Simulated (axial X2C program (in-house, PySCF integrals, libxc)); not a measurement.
Spin–orbit effects down a group: molecules with H, PBE0

All values come from calculations with an in-house relativistic program for diatomic molecules, spin-free (one-electron X2C) or two-component (2c: spin–orbit coupling with atomic mean-field Coulomb and Gaunt terms, which also bring small scalar terms), in Dyall basis sets with cores contracted in-house; open shells are unrestricted.

Basis sets: Co dyall-cv3z, H dyall-v3z, Ir dyall-cv3z, Mt dyall-cv3z, Rh dyall-cv3z.

```tsv
molecule	spin-free state	Re (Å)	ωe (cm⁻¹)	De (eV)	2c state	Re 2c (Å)	ωe 2c (cm⁻¹)	De 2c (eV)
CoH	M_S = 1, Λ = 2	1.523	1817.3	2.21	Ω = 4	1.502	1912.1	n/a
RhH	M_S = 1, Λ = 2	1.552	2008.3	2.93	Ω = 3	1.553	2005.0	n/a
IrH	M_S = 1, Λ = 2	1.545	2338.3	3.32	Ω = 3	1.551	2312.7	3.22
MtH	M_S = 1, Λ = 0	1.571	2545.7	2.84	Ω = 4	1.601	2364.2	2.58
```

Each entry is the lowest single determinant of a limited PBE0 search at one distance. De goes to single-determinant-based atoms at the same level (for ions the charge split of lowest energy) and is withheld (n/a) where an atom does not fit its ground term or J level. Main or longest-lived isotopes. One determinant is a doubtful description, or other states lie close, for CoH, RhH, IrH, MtH; these need not be ground states, and all values refer to the states named. With several unpaired electrons the Ω given is that of one determinant, not necessarily of the lowest component. The functionals have no current term, which raises determinants with orbital currents. The lowest determinant changes configuration between the Hamiltonians for CoH, MtH, so two states are compared there.

Run times: 8 timed runs behind this (inputs of 2 atoms) took 3.7 to 17 s of wall time each (median 7.3 s), on 1 to 2 threads of various Arm Neoverse and Intel Xeon processors. The hosts were shared with other jobs, which can slow a run.
